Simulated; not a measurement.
Trial structure: C3H10Si (intended: SMILES CC[SiH2]C), flat 2D drawing with 0.05 A of noise.

```xyz
14

C      2.5870     0.0236     0.0193
C      0.9422     0.0028     0.0042
Si    -0.8392    -0.0461    -0.0268
C     -2.6398     0.0127    -0.0285
H      2.5857    -1.0668    -0.0118
H      2.6364     1.1338    -0.0254
H      3.6932    -0.0104     0.0566
H      0.9324    -1.0203     0.0016
H      0.8891     1.0656    -0.0028
H     -0.9294    -1.5331    -0.1222
H     -0.8648     1.4679    -0.0101
H     -2.6226     1.1192     0.0545
H     -2.5936    -1.1116     0.0862
H     -3.7767    -0.0374     0.0052
```
Charge 0, spin multiplicity 1.

Problem. What does the optimisation end at, by PBE0/def2-TZVP, restricted as run?

Solution. After 29 energy evaluations the energy has fallen by 1567.8 kJ/mol and the intended bonds are there. The end point (C1): minimum.

Final geometry:
```xyz
14

C      1.7573    -0.2189     0.4675
C      0.9501     0.4534    -0.6400
Si    -0.8062    -0.1920    -0.8200
C     -1.8226     0.0698     0.7323
H      1.8286    -1.2986     0.3099
H      2.7769     0.1722     0.5179
H      1.3017    -0.0633     1.4490
H      1.4519     0.3241    -1.6054
H      0.9017     1.5355    -0.4722
H     -0.7591    -1.6502    -1.1364
H     -1.4672     0.4959    -1.9670
H     -1.8876     1.1317     0.9832
H     -1.3860    -0.4542     1.5860
H     -2.8395    -0.3055     0.5953
```

Bonds are judged by distance (1.2 times the sum of covalent radii, 1.32 for bridging hydrogen, 1.5 where pieces are held stiffly; atoms across a flat four-ring of two O, N, S or halogen bridges, and doubly bridged s-block atoms, are not joined).
